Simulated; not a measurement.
Relaxing a trial structure of CH2BFO+

The starting geometry of this gas-phase doublet was optimised with GFN2-xTB.

```xyz
6

C     1.1390    0.0681   -0.5554
B     0.8469   -1.5500    0.0922
F     0.0046   -2.4582    0.2500
O     1.9313   -0.8804    0.1125
H     0.7999    0.9212    0.0287
H     1.2839    0.1606   -1.6298
```

Problem. Predict what becomes of its bonds when it is optimised with B3LYP-D3(BJ)/def2-SVP.

Solution. A bond breaks, giving a structure given below by its coordinates. Contacts that open: C1–B2 (1.77 → 2.61 Å).

The energy falls by 0.60 eV over 17 steps:

```
step  E − E(last) (eV)
   1             0.604
   3             0.547
   5             0.538
   6             0.537
   8             0.520
  10             0.398
  12             0.191
  13             0.108
  15             0.002
  17             0.000
```

Final geometry (Å):

```xyz
6

C     1.2806    0.4273   -0.6783
B     0.6489   -1.9448    0.2129
F     0.3464   -3.0793    0.6392
O     0.9468   -0.8272   -0.2071
H     1.1294    1.2382    0.0333
H     1.6533    0.4473   -1.7017
```

No frequencies were run, so the end isn't proven a minimum. Open shells are spin-unrestricted. Run with an electronic-structure code, 62 s on 1 thread of Arm Neoverse V1, with other jobs on the host.
